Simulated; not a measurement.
# Reading a saddle point

A first-order saddle point of C3H16BNSi2, singlet, PBE0-D4/def2-TZVP, with one imaginary mode of 1304i cm⁻¹:

B1  (-0.393, -0.608, -0.028)
C2  (0.998, -1.635, 0.518)
C3  (-0.785, -1.073, -1.500)
C4  (-1.530, -0.708, 1.083)
H5  (0.937, -0.265, 0.307)
N6  (0.383, 0.873, -0.013)
Si7  (0.989, 1.500, -1.524)
Si8  (0.157, 1.907, 1.375)
H9  (1.353, -1.545, 1.549)
H10  (0.386, -2.534, 0.467)
H11  (1.846, -1.785, -0.157)
H12  (0.038, -1.076, -2.222)
H13  (-1.574, -0.432, -1.907)
H14  (-1.187, -2.091, -1.479)
H15  (-2.365, -0.044, 0.839)
H16  (-1.936, -1.724, 1.117)
H17  (-1.208, -0.467, 2.102)
H18  (1.946, 0.530, -2.120)
H19  (-0.096, 1.766, -2.501)
H20  (1.706, 2.771, -1.250)
H21  (1.004, 3.114, 1.202)
H22  (-1.255, 2.334, 1.537)
H23  (0.588, 1.192, 2.605)
(Å)

Computed with an electronic-structure code (basis: def2-TZVPP and def2-QZVPP); correlated methods freeze the cores. Extrapolation: Hartree–Fock as exp(−7.88 √X), correlation as X^−2.97.

**Question.** Which contacts change along the imaginary mode, and what lies on either side? (A judgement: the text doesn't fix the answer.)

**Answer.** The calculation gives: The step is C₃H₉B ([CH3][B]([CH3])[CH3]) + Si₂NH₇ ([SiH3][NH][SiH3]) → C₂H₁₂BNSi₂ ([CH3][B]([CH3])[N]([SiH3])[SiH3]) + CH₄, with the molecules in contact on both sides. Shortening one way: B1–N6, C2–H5; lengthening the same way: B1–C2, H5–N6.
```tsv
pair	one side (Å)	saddle (Å)	other side (Å)
B1–N6	1.76	1.67	1.44
C2–H5	2.57	1.39	1.09
B1–C2	1.61	1.81	3.57
H5–N6	1.02	1.31	2.96
```

**Question.** Which side is lower, and how far does the saddle lie above each? (To be estimated.)

**Answer.** By the calculation: The side with B1–N6, C2–H5 short is lower by 93.5 kJ/mol; the saddle lies 220.3 kJ/mol above it and 126.7 kJ/mol above the other (CCSD(T) at an estimated basis limit (MP2 extrapolated from triple and quadruple zeta, plus CCSD(T) − MP2 in triple zeta); electronic energies).

T1 diagnostic: at most 0.011.

The step is the kind of exchange with an N–H group that builds nitride films in atomic layer and chemical vapour deposition. Here a small cluster stands in for the surface site.

Labels in which every atom is bracketed show which atoms are joined, not bond orders.

For scale, one of the runs: CCSD(T)/def2-TZVPP, 463 basis functions, launched by `dft run in.yaml --threads 4 --pin off --events-out ev --progress --plain --max-ram 66560MiB --backend cuda --devices 0, --max-vram 37GiB`. Hardware: 4 CPU threads of an AMD EPYC 7R13 and a share of one NVIDIA H100, shared host. Wall time 29 s; peak host memory 1.2 GiB.
